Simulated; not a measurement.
A set of 12 reactions (isomerisation), with CCSD(T)/CBS values in kJ/mol:

| reaction | ΔE |
| --- | --- |
| `FC1(Cl)CB1S` → `F/C=C(\Cl)BS` | -90.8 |
| `C=C(C)BC` → `BC(=C)CC` | 50.5 |
| `C=C=C(O)CO` → `C/C=C(\O)C=O` | -108.0 |
| `[CH3][AlH][SiH2]Br` → `[SiH3][CH2][AlH][Br]` | -82.2 |
| `CC(O)[O][AlH2]` → `CO[CH2][AlH][OH]` | 33.4 |
| `C#CC(C)F` → `C=C=C(C)F` | -1.4 |
| `CO[CH2][SbH2]` → `C[CH2][SbH][OH]` | -149.5 |
| `C/N=C\B1C[SiH2]1` → `BC(=C)N1C[SiH2]1` | -33.2 |
| `CS[SiH](O)F` → `CO[SiH](F)S` | 47.5 |
| `CCC[SiH2]O` → `CC(C)O[SiH3]` | 61.5 |
| `[SiH3]OC[SiH2]S` → `CO[SiH]([SiH3])S` | -26.7 |
| `C[SiH](F)[SiH2]F` → `F[SiH2]C(F)[SiH3]` | 246.9 |

Isolated molecules relaxed with PBE0-D4/def2-TZVP; ΔE leaves out vibrations. CCSD(T)/CBS is the MP2 limit (def2-TZVPP, def2-QZVPP) plus CCSD(T) − MP2 in def2-TZVPP, frozen cores. Double bonds are as drawn, so ΔE can hold a change between cis and trans. Functionals use def2-TZVPP. B3LYP here is the variant with VWN-RPA as its local correlation; programs differ in this. def2 core potentials past Kr. For Br, Sb outer-core shells are correlated without core-valence functions, which leaves a few kJ/mol of doubt a bond. Scalar relativity is left out up to krypton. One conformer a species, not always the lowest. Close contacts that the SMILES don't draw, and that count in the energies: Br···Al 2.67 Å in `[CH3][AlH][SiH2]Br`.

(1) Give the mean, mean absolute and largest difference (level minus CCSD(T)/CBS, kJ/mol) for: PBE0-D4, B3LYP-D4, ωB97X-V, ωB97M-V, PBE, r2SCAN, B3LYP, HF/def2-TZVPP, SCS-MP2/def2-TZVPP, HF/def2-QZVPP, MP2/def2-QZVPP, HF/CBS(def2), MP2/CBS(def2), CCSD/CBS(def2). (Best estimate.)

The largest T1 diagnostic in the set is 0.015, for `C/C=C(\O)C=O` (customary mark 0.02).

CCSD(T)/CBS is a level of theory with its own doubt, and the functionals carry their triple-zeta basis error, so these figures describe this set and don't rank the functionals.

## Answers

(1) The program gave:
```json
{"level": "PBE0-D4", "mean": "1.6", "mean absolute": "8.3", "largest": "-20.9"}
{"level": "B3LYP-D4", "mean": "-3.1", "mean absolute": "6.5", "largest": "-19.0"}
{"level": "ωB97X-V", "mean": "-0.4", "mean absolute": "6.2", "largest": "14.8"}
{"level": "ωB97M-V", "mean": "0.4", "mean absolute": "4.9", "largest": "11.8"}
{"level": "PBE", "mean": "1.1", "mean absolute": "11.9", "largest": "-29.1"}
{"level": "r2SCAN", "mean": "-0.1", "mean absolute": "7.2", "largest": "-22.3"}
{"level": "B3LYP", "mean": "-2.4", "mean absolute": "6.1", "largest": "-19.4"}
{"level": "HF/def2-TZVPP", "mean": "-4.7", "mean absolute": "13.1", "largest": "-25.8"}
{"level": "SCS-MP2/def2-TZVPP", "mean": "-1.5", "mean absolute": "5.8", "largest": "11.1"}
{"level": "HF/def2-QZVPP", "mean": "-5.1", "mean absolute": "13.1", "largest": "-27.5"}
{"level": "MP2/def2-QZVPP", "mean": "0.4", "mean absolute": "5.5", "largest": "12.7"}
{"level": "HF/CBS(def2)", "mean": "-5.2", "mean absolute": "13.0", "largest": "-27.7"}
{"level": "MP2/CBS(def2)", "mean": "0.7", "mean absolute": "6.2", "largest": "13.3"}
{"level": "CCSD/CBS(def2)", "mean": "0.2", "mean absolute": "1.9", "largest": "-4.0"}
```

Wall times of runs on species here (9 to 15 atoms): PBE0-D4/def2-TZVPP single point (24 runs), 2.1 to 14 s each; wB97X-V/def2-TZVPP single point (24 runs), 5 to 25 s each; B97M-V/def2-TZVPP single point (9 runs), 4.9 to 26 s each; MP2/def2-QZVPP single point (24 runs), 18 to 96 s each; PBE0-D4/def2-TZVP relaxation (24 runs), 17 s to 4.1 min each; CCSD(T)/def2-TZVPP single point (24 runs), 82 s to 18 min each. They ran on 2 to 4 threads of various AMD EPYC, Arm Neoverse and Intel Xeon processors (where recorded). Some hosts were shared, and the program was a development build.
